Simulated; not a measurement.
Computed with an electronic-structure code on PBE0-D4/def2-TZVP structures; ΔE is electronic, products minus reactants. CBS: MP2 limit from def2 TZ/QZ plus the TZ coupled-cluster correction, frozen cores. DFT in def2-TZVPP. Elements past krypton have def2 core potentials. For Sn outer-core shells are correlated without core-valence functions, which leaves a few kJ/mol of doubt a bond. One conformer a species, not always the lowest.

Reaction (substitution at a C–O bond): `FC(F)(F)O[SiH3]` + `[OH][SnH2][F]` → `[F][SnH2][O]C(F)(F)F` + silanol

`FC(F)(F)O[SiH3]`:

Z-matrix (Å, degrees):
```
C
F 1 1.345
F 1 1.326 2 107.9
F 1 1.338 2 106.8 3 115.7
O 1 1.328 2 112.1 3 -121.4
Si 5 1.679 1 126.7 2 -39.5
H 6 1.480 5 109.6 1 75.2
H 6 1.481 5 109.5 1 -46.4
H 6 1.476 5 103.9 1 -165.8
```

`[OH][SnH2][F]`:

Cartesian coordinates in Å:
```
O -1.201 -0.754 0.537
Sn 0.248 0.426 -0.016
F 1.811 -0.689 -0.086
H -1.368 -1.478 -0.071
H 0.046 0.969 -1.615
H 0.464 1.526 1.251
```

`[F][SnH2][O]C(F)(F)F`:

Cartesian coordinates in Å:
```
F -0.158 -0.845 2.468
Sn 0.872 0.142 1.205
O -0.481 0.741 -0.124
C -0.792 0.033 -1.190
F 0.120 0.162 -2.175
F -1.965 0.409 -1.687
F -0.866 -1.292 -0.927
H 1.322 1.583 1.958
H 1.949 -0.933 0.472
```

`O[SiH3]`:

Z-matrix (Å, degrees):
```
Si
O 1 1.648
H 1 1.489 2 111.7
H 1 1.489 2 111.7 3 120.9
H 1 1.481 2 105.9 3 -119.6
H 2 0.957 1 117.9 3 -60.5
```

| species | ωB97X-V energy (Eh) |
| --- | --- |
| `FC(F)(F)O[SiH3]` | -704.22109 |
| `[OH][SnH2][F]` | -391.20967 |
| `[F][SnH2][O]C(F)(F)F` | -728.31069 |
| `O[SiH3]` | -367.12562 |

**Question.** Work out ΔE.

**Answer.** ΔE = (-728.31069) + (-367.12562) − (-704.22109) − (-391.20967) = -0.00555 Eh = -0.15 eV. CCSD(T)/CBS gives -0.15 eV.

Largest T1 diagnostic among the species: 0.014.

Wall times of runs on species here (6 to 9 atoms): PBE0-D4/def2-TZVPP single point (4 runs), 1 to 6.5 s each on 2 to 4 threads; wB97X-V/def2-TZVPP single point (4 runs), 3 to 14 s each on 2 to 4 threads; PBE0-D4/def2-TZVP relaxation (4 runs), 6 s to 2.4 min each on 2 to 4 threads, plus one NVIDIA H100 GPU for one of the runs; PBE0-D4/def2-TZVP vibrational analysis (3 runs), 22 s to 2.3 min each on 2 to 4 threads. They ran on AMD EPYC 7R13 or Arm Neoverse V1 (where recorded). Some hosts and some GPUs were shared, and the program was a development build.
